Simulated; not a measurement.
Sg+, 105 electrons, occupied as [Rn] 5f14 6d(3/2: 3, 5/2: 0) 7s2.

Method: Dirac Kohn-Sham, PBE, spin-unpolarised, spherical densities, finite nucleus; Fermi nuclear charge, rms radius 5.97 fm (estimated from 0.836 A^(1/3) + 0.57 fm); computed with a radial shooting solver on a logarithmic mesh with Libxc functionals.

Energy parts (eV):
part                       energy
total                 -1108738.83
kinetic                1495470.09
electron-nucleus      -2989179.08
Hartree                 402074.96
exchange-correlation    -17104.80

Orbitals (lengths in bohr, moments of r in powers of bohr; r(max) is where P^2 peaks):
| orbital | occ. | eigenvalue (eV) | <r> | <1/r> | r(max) |
|---|---|---|---|---|---|
| 1s1/2 | 2 | -165124.4 | 0.01088 | 162.6 | 0.006081 |
| 2s1/2 | 2 | -32679.61 | 0.04470 | 42.71 | 0.03845 |
| 2p1/2 | 2 | -31748.78 | 0.03523 | 42.99 | 0.02596 |
| 2p3/2 | 4 | -23778.09 | 0.04757 | 26.91 | 0.03692 |
| 3s1/2 | 2 | -8616.490 | 0.1176 | 15.19 | 0.1098 |
| 3p1/2 | 2 | -8171.062 | 0.1093 | 15.16 | 0.1004 |
| 3p3/2 | 4 | -6268.436 | 0.1313 | 10.88 | 0.1218 |
| 3d3/2 | 4 | -5570.185 | 0.1122 | 10.79 | 0.09254 |
| 3d5/2 | 6 | -5223.333 | 0.1184 | 10.07 | 0.09793 |
| 4s1/2 | 2 | -2381.936 | 0.2528 | 6.495 | 0.2432 |
| 4p1/2 | 2 | -2168.776 | 0.2488 | 6.403 | 0.2377 |
| 4p3/2 | 4 | -1639.021 | 0.2898 | 4.944 | 0.2774 |
| 4d3/2 | 4 | -1305.286 | 0.2820 | 4.774 | 0.2636 |
| 4d5/2 | 6 | -1214.984 | 0.2933 | 4.522 | 0.2741 |
| 4f5/2 | 6 | -775.6250 | 0.2738 | 4.298 | 0.2262 |
| 4f7/2 | 8 | -749.7139 | 0.2791 | 4.203 | 0.2307 |
| 5s1/2 | 2 | -583.1561 | 0.5067 | 2.978 | 0.4890 |
| 5p1/2 | 2 | -491.3409 | 0.5181 | 2.871 | 0.4958 |
| 5p3/2 | 4 | -346.9959 | 0.6018 | 2.304 | 0.5727 |
| 5d3/2 | 4 | -212.9982 | 0.6470 | 2.091 | 0.5985 |
| 5d5/2 | 6 | -192.0238 | 0.6741 | 1.987 | 0.6214 |
| 6s1/2 | 2 | -98.2172 | 1.084 | 1.267 | 1.001 |
| 6p1/2 | 2 | -68.4680 | 1.182 | 1.147 | 1.067 |
| 6p3/2 | 4 | -43.3777 | 1.441 | 0.9011 | 1.277 |
| 5f5/2 | 6 | -39.6719 | 0.8528 | 1.541 | 0.6977 |
| 5f7/2 | 8 | -35.9739 | 0.8769 | 1.497 | 0.7123 |
| 7s1/2 | 2 | -13.9303 | 2.815 | 0.4499 | 2.464 |
| 6d3/2 | 3 | -12.3941 | 2.096 | 0.6136 | 1.655 |
| 6d5/2 | 0 | -10.8389 | 2.254 | 0.5681 | 1.765 |

The highest occupied level is 6d3/2 at -12.394 eV. The electron density at the nucleus is 2.053e+07 e/bohr^3. For comparison, the ionisation energy in NIST's Atomic Spectra Database is 17.1 eV (semi-empirical). In exact Kohn-Sham theory the highest level is minus the ionisation energy, but local and semilocal functionals leave it too shallow, through self-interaction and a potential that decays too fast; potentials with the right tail come closer.

Beside tabulated values, note that spin-unpolarised runs miss the spin-polarisation part of the exchange energy of open shells.

Run time: the run behind this took 0.45 s (wall time) on one thread (processor not recorded).
